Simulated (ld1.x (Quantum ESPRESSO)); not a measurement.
**Building the PAW potential for lawrencium (Lr) (LDA (PZ), scalar-relativistic).**

Lr (Z = 103), PAW, made with ld1.x (Quantum ESPRESSO) 7.5 (LDA (PZ), scalar-relativistic). Core [Xe] 4f14 5d10, reference 5f13 6s2 6p6 6d1 7s2 7p1. Waves: 6s (bound): rcut 1.65, rcutus 2.10 bohr; 7s (bound): rcut 1.65, rcutus 2.10 bohr; 6p (bound): rcut 2.20, rcutus 2.55 bohr; 7p (bound): rcut 2.20, rcutus 2.55 bohr; 6d (bound): rcut 2.60, rcutus 2.75 bohr; 6d channel at 2.7 Ry: rcut 2.60, rcutus 2.75 bohr; 5f (bound): rcut 0.85, rcutus 0.95 bohr; 5f channel at -1.15 Ry: rcut 0.85, rcutus 0.95 bohr. Local part: all-electron potential smoothed inside 0.90 bohr (lloc = -1). Core correction: a·sin(br)/r model core, default radius (ld1.x builds one for every PAW set, though the input has nlcc=.false.). Augmentation charge: BESSEL, radius 0.60 bohr.

Results:

| Quantity | Value |
| --- | --- |
| Ghost test | ghost state, extra bound levels that the all-electron valence spectrum of the same l lacks: d at -32.5 eV (s, p not tested); a true bound ghost makes a file unfit for plane-wave use (spherical-Bessel basis up to 400 Ry, 20 bohr box) |
| Configuration tests | test run stopped at test 1 of 9 (negative rho) |
| Lowest eigenvalue of the overlap operator | -0.80 (p channel); it is negative, so in a basis up to 400 Ry S is not positive definite and the file is unfit for use |

Note: ghost state, extra bound levels that the all-electron valence spectrum of the same l lacks: d at -32.5 eV (s, p not tested). A true bound ghost makes a file unfit for plane-wave use. Its overlap operator is not positive definite in a basis up to 400 Ry (lowest eigenvalue s -0.04, p -0.80), so the file is unfit for use: the generalised eigenproblem breaks down once the basis is large enough, and its test numbers describe a broken file.

Generation and tests took about 1.6 s on one core of a shared server CPU.
